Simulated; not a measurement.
Program: an electronic-structure code.

Input:

```yaml
crystal:
  periodic: [false, false, false]
  atoms:
    - { symbol: F, position_ang: [-1.156188, -1.161682, 1.494043] }
    - { symbol: Si, position_ang: [-0.744626, 0.192754, 0.650521] }
    - { symbol: C, position_ang: [0.415087, -0.198905, -0.66784] }
    - { symbol: F, position_ang: [0.303127, -1.201384, -1.567303] }
    - { symbol: Cl, position_ang: [1.245734, 1.267909, -1.47292] }
    - { symbol: H, position_ang: [-0.063125, 1.101298, 1.563508] }
basis:
  gaussian: { orbitals: STO-3G }
hamiltonian:
  xc: b3lyp
  dispersion: d4
md:
  timestep: 2.0
  n_steps: 25
  ensemble: nve
  temperature: 500.0
  initial_velocities: maxwell_boltzmann
  seed: 646278
  friction: 0.01
scf:
  lower_state_search: "off"
```

Launched with:

```bash
$ dft run input.yaml --threads 1 --pin off --max-ram 2048MiB --backend cpu --events-out ev --progress --plain --runs-dir out
```

What does the program answer?

The program refused the input.

```
Error: invalid value for `md.friction`: only applies to ensemble: nvt_langevin or npt_langevin — drop it or switch ensemble
```

Cost: the B3LYP-D4/STO-3G dynamics run behind this (6 atoms in its input) lasted 0.01 s of wall time on one thread of Arm Neoverse V2. The host was shared with other jobs. The program was a development build.
